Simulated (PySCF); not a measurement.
Members of one family of related compounds. Method: TDDFT CAM-B3LYP/def2-SVPD, vertical, gas phase, core orbitals frozen in the response (PySCF). Geometries: PBE0-D3(BJ)/def2-SVP; one conformer of each isolated species. Triplets are in the Tamm–Dancoff approximation.

Problem. Rank by computed HOMO energy, lowest first.
A. Cu(hfac)(CNMe), `C[N+]#[C-]->[Cu]1[O]C(=CC(=[O]->1)C(F)(F)F)C(F)(F)F`
B. Cu(hfac)(C2H2), `FC(F)(F)C1=CC(=[O]->[Cu]2(<-[CH]#[CH]->2)[O]1)C(F)(F)F`
C. Cu(hfac)(SMe2), `C[S](C)->[Cu]1[O]C(=CC(=[O]->1)C(F)(F)F)C(F)(F)F`
D. Cu(hfac)(C2Me2), `C[C]1#[C](C)->[Cu]<-12[O]C(=CC(=[O]->2)C(F)(F)F)C(F)(F)F`

Solution. B (-8.82 eV), D (-8.49 eV), A (-8.32 eV), C (-7.98 eV).

| SMILES | HOMO (eV) | LUMO (eV) | α (au) | S1 (eV) | f (S1) | gap (eV) | S1 mainly |
| --- | --- | --- | --- | --- | --- | --- | --- |
| FC(F)(F)C1=CC(=[O]->[Cu]2(<-[CH]#[CH]->2)[O]1)C(F)(F)F | -8.82 | -1.41 | 113.5 | 3.98 | 0.001 | 7.41 | H-1→L (95%) |
| C[C]1#[C](C)->[Cu]<-12[O]C(=CC(=[O]->2)C(F)(F)F)C(F)(F)F | -8.49 | -1.10 | 139.5 | 3.96 | 0.000 | 7.40 | H-1→L (94%) |
| C[N+]#[C-]->[Cu]1[O]C(=CC(=[O]->1)C(F)(F)F)C(F)(F)F | -8.32 | -0.82 | 127.3 | 3.79 | 0.000 | 7.51 | H-1→L (93%) |
| C[S](C)->[Cu]1[O]C(=CC(=[O]->1)C(F)(F)F)C(F)(F)F | -7.98 | -1.06 | 138.3 | 3.35 | 0.000 | 6.92 | H→L (90%) |

H and L stand for HOMO and LUMO.

Timing: 4 timed runs behind this (TDDFT CAM-B3LYP/def2-SVPD; inputs of 19 to 25 atoms) took 3 to 7.1 min of wall time each, on 2 threads of Intel Xeon 6975P-C or Intel Xeon Platinum 8488C. The hosts were shared with other jobs.
